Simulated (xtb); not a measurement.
C2H6N, doublet, geometry from GFN2-xTB.

The xtb input:
```
$ xtb mol.xyz --gfn 2 --uhf 1 --alpb cs2 --json

# file mol.xyz
9

C     -1.24102663     0.21832096     0.05808953
C      0.04187806    -0.52789987     0.05079988
N      1.22703780     0.19702767    -0.12900707
H     -2.03841948    -0.41392474     0.44464473
H     -1.16376074     1.10673607     0.68627095
H     -1.54178267     0.55252764    -0.94477418
H      0.06280098    -1.52863019    -0.34799316
H      1.22149345     1.09300043     0.34134908
H      2.06529520    -0.33142950     0.07021572
```

### Question
What does this run give for the dipole moment, total energy?

### Answer

The dipole moment comes out as 1.28 D and the total energy comes out as -10.1795 Eh.
